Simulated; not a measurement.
Input (wB97X-V/def2-TZVPD):

Input:
```yaml
crystal:
  periodic: [false, false, false]
  atoms:
    - {symbol: Tl, position_ang: [-0.00000000, -0.00000000, -1.24610888]}
    - {symbol: I, position_ang: [0.00000000, 0.00000000, 1.90443055]}
basis:
  gaussian:
    orbitals: def2-TZVPD
hamiltonian:
  xc: {name: wB97X-V}
total_charge: -1
magnetization: {spin_polarized: true, initial_magnetization: 1}
output: {forces: true}
```

End of the output:

```
integrals: 0.06 GiB planned
934 factors; their error is unknown
integrals: 0.09 GiB planned
235 factors; integrals over basis functions are off by at most 3.5e-5 eV
mean field: 0.80 GiB planned
mean field evaluation 1: about -12796.2524 eV, gradient 1.0e1 eV
mean field evaluation 2: about -12796.5501 eV, gradient 9.1e0 eV
mean field evaluation 4: about -12796.8110 eV, gradient 5.6e-1 eV
mean field evaluation 8: about -12797.0177 eV, gradient 3.2e-1 eV
mean field evaluation 16: about -12797.0181 eV, gradient 2.4e-4 eV
mean field -12797.01813337 eV, -470.2817422710 hartree, gradient 6.1e-6 eV, S^2 0.753485; 1 other end points of the search recorded, 0 dependent functions left out
the calculation of the forces begins
reference -12797.01813267 eV, -470.2817422453 hartree; 24, 23 occupied and 91, 92 virtual orbitals, 934 factors
Total energy: -12797.01813267 eV, -470.2817422453 hartree
Atom 0 at    -0.000000    -0.000000    -1.246109 Å, force    -0.000000     0.000000     0.094109 eV/Å
Atom 1 at     0.000000     0.000000     1.904431 Å, force    -0.000000     0.000000    -0.094109 eV/Å
Dipole moment:     0.000000     0.000000    -0.701864 e Å
```
